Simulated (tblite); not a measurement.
Start geometry of `C=C/C=C(/F)[C@H](C)O[SiH2-]` from a force field or distance geometry (Å):
```
atom  x, y, z in Å
C1     3.1684    0.9682    0.2598
C2     1.9035    0.5549    0.0304
C3     0.7843    1.0593    0.7771
C4    -0.5161    0.7265    0.6187
F5    -1.3927    1.3532    1.4543
C6    -1.1038   -0.2863   -0.3445
C7    -2.0548    0.4292   -1.3021
O8    -1.8608   -1.2571    0.3755
Si9   -1.1412   -2.6813    0.8672
H10    3.9839    0.5592   -0.3045
H11    3.3935    1.7232    1.0036
H12    1.7456   -0.2123   -0.7179
H13    0.9867    1.8140    1.5439
H14   -0.3269   -0.7719   -0.9582
H15   -2.5021   -0.2850   -1.9936
H16   -1.5443    1.2002   -1.8668
H17   -2.8882    0.8930   -0.7548
H18    0.0727   -2.3592    1.6424
H19   -0.7175   -3.4184   -0.3377
```

**Question.** What comes out of this run: tblite 0.8.0, GFN2-xTB geometry optimisation, gas phase?

**Answer.** 
```
atom  x, y, z in Å
C1     3.1362    0.4711    0.5511
C2     1.8478    0.3056    0.1721
C3     0.7664    1.0762    0.6562
C4    -0.5422    0.9686    0.2736
F5    -1.4250    1.8531    0.8876
C6    -1.1784   -0.0610   -0.5386
C7    -2.4827    0.3835   -1.1898
O8    -1.5066   -1.2396    0.2855
Si9   -0.5121   -2.4216    0.7505
H10    3.9301   -0.1392    0.1528
H11    3.4163    1.2048    1.2910
H12    1.6237   -0.4596   -0.5598
H13    0.9984    1.8531    1.3761
H14   -0.4771   -0.4139   -1.3050
H15   -2.9244   -0.4517   -1.7302
H16   -2.3018    1.2070   -1.8810
H17   -3.1796    0.7089   -0.4213
H18    0.5442   -1.9266    1.6545
H19    0.2569   -2.9094   -0.4329
```

The energy falls by 6.4 kcal/mol over 150 L-BFGS steps, the largest force on an atom goes from 1.46 to 0.008 eV/Å, and the atoms move by 0.573 Å rms after alignment. The bond that changes most is C4–C6 (vinylic C–F carbon to sp3 carbon bound to oxygen), which shortens by 0.059 Å. Bonds longer at the end by more than 0.005 Å: 5 of 18; shorter: 6. Among the angles that change most is C6–O8–Si9, from 120.0° to 127.5°. Among the dihedrals that turn most is C3–C4–C6–O8, from 124° to 82°. Rotational constants go from 1617, 864.7, 706.5 to 1433, 1107, 723.3 MHz. The orientation of the end geometry is arbitrary; only internal coordinates are fixed.

Hardware: x86-64 server, one thread, no GPU, shared host.

Its GFN2-xTB frequencies are all real (lowest 50 cm⁻¹).

One conformer stands for the species.

These are computed values.
